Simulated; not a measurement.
The numbers below are computed, except where a source is named.
The table gives one normalised radial function P(r) = r R(r) of U4+ in [Rn] 5f2 (r in bohr). Code: a radial shooting solver on a logarithmic mesh with Libxc functionals. Model: scalar-relativistic Kohn-Sham, BLYP, spin-polarised, spherical densities, point nucleus; open shells are filled with parallel spins first (spin-orbit coupling, left out, can overturn this in heavy ions).

r          P
0.0009754   0.0000
0.001311    0.0000
0.001749    0.0000
0.002352    0.0000
0.003137    0.0000
0.004217    0.0000
0.00567     0.0000
0.007562    0.0000
0.01017     0.0001
0.01356     0.0004
0.01823     0.0010
0.02432     0.0028
0.03269     0.0075
0.04395     0.0189
0.05862     0.0436
0.07882     0.0946
0.1051      0.1804
0.1413      0.3036
0.1885      0.4200
0.2534      0.4503
0.3407      0.2939
0.4545     -0.0551
0.611      -0.5027
0.815      -0.8323
1.096      -0.9206
1.461      -0.7802
1.965      -0.5182
2.642      -0.2631
3.523      -0.0984
4.737      -0.0219

Which n and l does it have? It may be an empty orbital.

Answer. n = 5, l = 3: the number of nodes gives n - l - 1 = 1, the rise at small r (about r^(l+1), flatter next to the nucleus through relativity) gives l, and the extent must fit the shell. The curve is that of 5f down; the table hardly tells the two spins apart. 5f down (empty): eigenvalue -38.900 eV, 1 radial node at r = 0.437 bohr, <r> = 1.33 bohr, 90 % of the charge inside 2.10 bohr.

Cost: the run behind this took 0.4 s on one thread (processor not recorded).
